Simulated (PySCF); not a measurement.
ethylenediamine (C₂H₈N₂), singlet, at a GFN2-xTB geometry.

The PySCF input:
```python
from pyscf import gto, scf, mp

mol = gto.M(
    atom='''
N     1.803892    0.386268   -0.224428
C     0.556944    0.177002    0.492213
C    -0.554922   -0.184469   -0.491756
N    -1.759348   -0.550724    0.234509
H     2.552318    0.599947    0.425329
H     1.714755    1.170961   -0.862384
H     0.238868    1.053641    1.084956
H     0.696963   -0.659102    1.180802
H    -0.234142   -1.049638   -1.076059
H    -0.702784    0.659142   -1.189946
H    -2.493257   -0.818000   -0.411963
H    -2.096663    0.239043    0.775954
''',
    basis='sto-3g',
    charge=0,
    spin=0,
    verbose=4,
)

mf = scf.RHF(mol)
mf.kernel()

pt = mp.MP2(mf, frozen=4)
pt.kernel()
print('E(MP2) = %.10f' % pt.e_tot)
```

Q: Estimate the nuclear repulsion energy that PySCF with MP2/STO-3G returns for this input.

A: 132.4119 Eh

Q: What is the computed SCF-reference HOMO-LUMO gap (MP2/STO-3G)?

A: 24.28 eV

Q: What SCF-reference HOMO energy does MP2/STO-3G give?

A: -8.53 eV

Q: Estimate the MP2 correlation energy that MP2/STO-3G returns for this input.

A: -0.1894 Eh
